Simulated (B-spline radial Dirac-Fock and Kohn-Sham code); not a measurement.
## Mt⁸⁵⁺: scattering cross sections and density moments

System: the Mt⁸⁵⁺ ion, configuration 1s2 2s2 2p6 3s2 3p6 3d6 (predicted ground configuration).

Input file task.json (cfg lists n, l and occupation; rrms is the nuclear radius in fm):

```json
{"items": [{
  "Z": 109,
  "q": 85,
  "cfg": [[1, 0, 2], [2, 0, 2], [2, 1, 6], [3, 0, 2], [3, 1, 6], [3, 2, 6]],
  "A": 277,
  "rrms": 6.0196,
  "do": ["scatter"],
  "s": [0.0, 0.05, 0.1, 0.15, 0.2, 0.25, 0.3, 0.35, 0.4, 0.45, 0.5, 0.6, 0.7, 0.8, 0.9, 1.0, 1.1, 1.2, 1.4, 1.6, 1.8, 2.0, 2.5, 3.0, 3.5, 4.0, 5.0, 6.0],
  "pz": [0, 0.1, 0.2, 0.3, 0.4, 0.5, 0.6, 0.8, 1.0, 1.2, 1.4, 1.6, 1.8, 2.0, 2.5, 3.0, 4.0, 5.0, 7.0, 10.0, 15.0, 20.0, 30.0, 40.0, 60.0, 100.0],
  "hv_scatter": [1000, 2000, 5000, 20000, 30000, 50000, 100000, 500000]
}]}
```

Launch: `python xray_run.py task.json out`

Level of theory: Dirac-Fock densities; a radial B-spline solver.

| Item | Value |
| --- | --- |
| Sum of ⟨r⟩ | 1.891 bohr |
| Sum of ⟨r²⟩ | 0.2149 bohr² |
| Sum of ⟨1/r⟩ | 827.04 per bohr |
| Langevin diamagnetic susceptibility | -0.170 × 10⁻⁶ cm³/mol |
| Lamb shielding (α²/3)Σ⟨1/r⟩ | 14680 ppm |

Coherent scattering is the Thomson cross section weighted by f₀², without anomalous dispersion; incoherent scattering is Klein-Nishina weighted by S. The Lamb formula is the non-relativistic shielding expression. Electron correlation is left out. A dash stands where the photon energy is too low for the impulse approximation behind that column.

```
hν (keV)  coherent (b)  incoherent (b)  incoherent per electron (b)
       1         383.0               –                            –
       2         382.5               –                            –
       5         379.1               –                            –
      20         325.9               –                            –
      30         273.1               –                            –
      50         178.8               –                            –
     100         75.93           5.949                        0.248
     500         5.881           6.109                        0.255
```

Incoherent scattering overtakes coherent scattering between 100 and 500 keV.

Values without a named source are computed, but for edge energies of neutral atoms, which are taken from tables.
